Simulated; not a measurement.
Consider the ligand exchange at a Cd–O bond: `C[O][Cd][F]` + HBr → `[F][Cd][Br]` + CH₃OH.

Isolated molecules relaxed with PBE0-D4/def2-TZVP; ΔE leaves out vibrations. CCSD(T)/CBS adds triple-zeta CCSD(T) − MP2 to the extrapolated MP2 energy (def2 sets, frozen cores). This one scheme is used for every species. Functionals use def2-TZVPP. B3LYP here is the variant with VWN-RPA as its local correlation; programs differ in this. def2 core potentials past Kr. For Br, Cd outer-core shells are correlated without core-valence functions, which leaves a few kJ/mol of doubt a bond. Scalar relativity is left out up to krypton. Each species was taken in one conformer, which may not be the lowest.

```json
{"level": "LDA (SPW92)", "ΔE (kcal/mol)": "-31.8", "difference from CCSD(T)/CBS": "4.1"}
{"level": "BLYP-D4", "ΔE (kcal/mol)": "-30.4", "difference from CCSD(T)/CBS": "5.5"}
{"level": "B97M-V", "ΔE (kcal/mol)": "-33.2", "difference from CCSD(T)/CBS": "2.7"}
{"level": "PBE0-D4", "ΔE (kcal/mol)": "-36.2", "difference from CCSD(T)/CBS": "-0.3"}
{"level": "B3LYP-D4", "ΔE (kcal/mol)": "-33.9", "difference from CCSD(T)/CBS": "2.0"}
{"level": "BHLYP-D4", "ΔE (kcal/mol)": "-38.3", "difference from CCSD(T)/CBS": "-2.4"}
{"level": "B2PLYP", "ΔE (kcal/mol)": "-34.2", "difference from CCSD(T)/CBS": "1.7"}
{"level": "revPBE", "ΔE (kcal/mol)": "-32.7", "difference from CCSD(T)/CBS": "3.2"}
{"level": "r2SCAN", "ΔE (kcal/mol)": "-33.8", "difference from CCSD(T)/CBS": "2.1"}
{"level": "r2SCANh", "ΔE (kcal/mol)": "-35.3", "difference from CCSD(T)/CBS": "0.6"}
{"level": "LC-ωPBE", "ΔE (kcal/mol)": "-35.4", "difference from CCSD(T)/CBS": "0.5"}
{"level": "HF/def2-TZVPP", "ΔE (kcal/mol)": "-43.2", "difference from CCSD(T)/CBS": "-7.3"}
{"level": "HF/def2-QZVPP", "ΔE (kcal/mol)": "-42.9", "difference from CCSD(T)/CBS": "-7.0"}
{"level": "MP2/def2-QZVPP", "ΔE (kcal/mol)": "-35.1", "difference from CCSD(T)/CBS": "0.8"}
{"level": "SCS-MP2/def2-QZVPP", "ΔE (kcal/mol)": "-34.9", "difference from CCSD(T)/CBS": "1.0"}
{"level": "MP2/CBS(def2)", "ΔE (kcal/mol)": "-36.2", "difference from CCSD(T)/CBS": "-0.3"}
{"level": "CCSD(T)/CBS", "ΔE (kcal/mol)": "-35.9", "difference from CCSD(T)/CBS": "0"}
```

Largest T1 diagnostic among the species: 0.018.

At CCSD(T), def2-SVP lies +2.4 kcal/mol from the extrapolated value and def2-TZVPP +2.4 kcal/mol. From PBE to PBE0 (25 % exact exchange), in def2-TZVPP and without D4, ΔE moves by −4.0 kcal/mol.

CCSD(T)/CBS has its own doubt, a few kJ/mol and more with outer-core shells, so smaller differences from it don't rank the levels.

Wall-clock times of runs on species here (2 to 7 atoms): CCSD(T)/def2-SVP single point (4 runs), 0.45 to 13 s each on 2 to 4 threads; BLYP-D4/def2-TZVPP single point (4 runs), 0.44 to 6 s each on 2 to 4 threads; BHLYP-D4/def2-TZVPP single point (4 runs), 0.4 to 8 s each on 2 to 4 threads; PBE0-D4/def2-TZVP relaxation (4 runs), 2.5 s to 2.4 min each on 2 to 4 threads; MP2/def2-QZVPP single point (2 runs), 3.1 to 24 s each on 4 threads; CCSD(T)/def2-QZVPP single point (2 runs), 6.5 to 87 s each on 2 threads. They ran on AMD EPYC 7R13 or Arm Neoverse V2 (where recorded). Some hosts were shared, and the program was a development build.
